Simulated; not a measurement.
One elementary step

Start structure (SiN3H7, singlet), relaxed at PBE0-D4/def2-TZVP:

Si1  (0.047, -0.377, -0.102)
H2  (0.343, -1.781, -0.505)
N3  (0.370, 0.527, -1.524)
H4  (1.097, 0.234, -2.155)
N5  (0.932, -0.180, 1.355)
N6  (-1.549, 0.074, 0.321)
H7  (0.239, 1.526, -1.548)
H8  (1.808, -0.658, 1.483)
H9  (0.905, 0.686, 1.869)
H10  (-1.940, -0.222, 1.199)
H11  (-2.251, 0.170, -0.394)
(Å)

The step: SiN₃H₇ ([NH2][SiH]([NH2])[NH2]) → SiN₃H₅ ([NH][Si]([NH2])[NH2]) + H₂; bonds formed: H2–H4; bonds broken: Si1–H2, N3–H4. Program: an electronic-structure code. Basis: def2-TZVPP and def2-QZVPP. Cores are frozen in the correlated methods. Extrapolation: Hartree–Fock as exp(−7.88 √X), correlation as X^−2.97. Energies below are by CCSD(T) at an estimated basis limit (MP2 extrapolated from triple and quadruple zeta, plus CCSD(T) − MP2 in triple zeta).

Task: What are the electronic barrier and the energy of the step, from the start structure to the end structure? (An estimate is asked for; the value comes from the calculation.)

Result: Computed: Barrier 70.10 kcal/mol; step energy 49.95 kcal/mol (uphill); reverse barrier, their difference, 20.15 kcal/mol. Barrier and step energy count from the start structure, the reverse barrier from the end structure.

The saddle point: One imaginary mode of 1086i cm⁻¹.
```csv
pair,start (Å),saddle (Å),end (Å)
H2–H4,2.71,0.92,0.75
Si1–H2,1.49,1.81,3.89
N3–H4,1.01,1.50,2.53
```

Zero-point energy (harmonic, PBE0-D4): ZPE is 55.27 kcal/mol at the start and 50.38 kcal/mol at the saddle, so the barrier goes from 70.10 to 65.21 kcal/mol.

First-order rate constant out of the start structure at 298 K by transition-state theory, with harmonic vibrational free energies alone and no tunnelling: ΔA‡ = 65.06 kcal/mol, so k = (kB T/h) exp(−ΔA‡/kB T) ≈ 10^-35 s⁻¹ (an order of magnitude at best: rotation, the number of equivalent paths and anharmonicity are left out).

T1 diagnostic: at most 0.014.

Labels in which every atom is bracketed show which atoms are joined, not bond orders.

For scale, one of the runs: CCSD(T)/def2-TZVPP, 233 basis functions, launched by `dft run in.yaml --threads 4 --pin off --events-out ev --progress --plain --max-ram 9574MiB`. Hardware: 4 CPU threads of an Arm Neoverse V2, shared host. Wall time 74 s; peak host memory 4.2 GiB.
